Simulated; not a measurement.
Sg+, configuration [Rn] 5f14 6d4 7s1 (not the ground configuration).

Method: scalar-relativistic Kohn-Sham, XLYP, spin-polarised, spherical densities, point nucleus; open shells are filled with parallel spins first (spin-orbit coupling, left out, can overturn this in heavy ions); computed with a radial shooting solver on a logarithmic mesh with Libxc functionals.

Energy parts (hartree):
total: -40537.3031
kinetic: 51916.4323
electron-nucleus: -106485.8147
Hartree: 14650.5001
exchange-correlation: -618.4208

Orbitals (lengths in bohr, moments of r in powers of bohr; r(90%) holds 90 % of the orbital's charge):
orbital,occ.,eigenvalue (hartree),r(90%)
1s up,1,-6121.109,0.0204
1s down,1,-6121.109,0.0204
2s up,1,-1213.594,0.0716
2s down,1,-1213.591,0.0716
2p up,3,-941.0951,0.0734
2p down,3,-941.0922,0.0734
3s up,1,-319.9791,0.174
3s down,1,-319.9780,0.174
3p up,3,-246.7522,0.189
3p down,3,-246.7511,0.189
3d up,5,-197.9448,0.179
3d down,5,-197.9427,0.179
4s up,1,-88.45762,0.361
4s down,1,-88.45492,0.361
4p up,3,-64.75619,0.403
4p down,3,-64.75370,0.403
4d up,5,-46.15852,0.425
4d down,5,-46.15557,0.425
4f up,7,-28.09978,0.421
4f down,7,-28.09702,0.421
5s up,1,-21.65961,0.710
5s down,1,-21.65324,0.710
5p up,3,-13.92812,0.821
5p down,3,-13.92255,0.821
5d up,5,-7.35855,0.957
5d down,5,-7.35287,0.957
6s up,1,-3.62788,1.53
6s down,1,-3.59862,1.52
6p up,3,-1.76932,1.99
6p down,3,-1.71176,1.97
5f up,7,-1.35515,1.34
5f down,7,-1.33942,1.33
7s up,1,-0.52528,4.02
7s down,0,-0.45670,4.14
6d up,4,-0.42348,3.38
6d down,0,-0.34564,3.50
7p up,0,-0.25182,5.89

The highest occupied level is 6d up at -11.523 eV. The configuration is held as typed, so some empty levels lie below it. Summed over all electrons, <r^2> = 69.99 bohr^2, which gives a Langevin (diamagnetic) susceptibility term of -55.4 x 10^-6 cm^3/mol. Spin moment in Bohr magnetons: 5.

Cost: the calculation behind this took 0.42 s of wall time on one thread (processor not recorded).
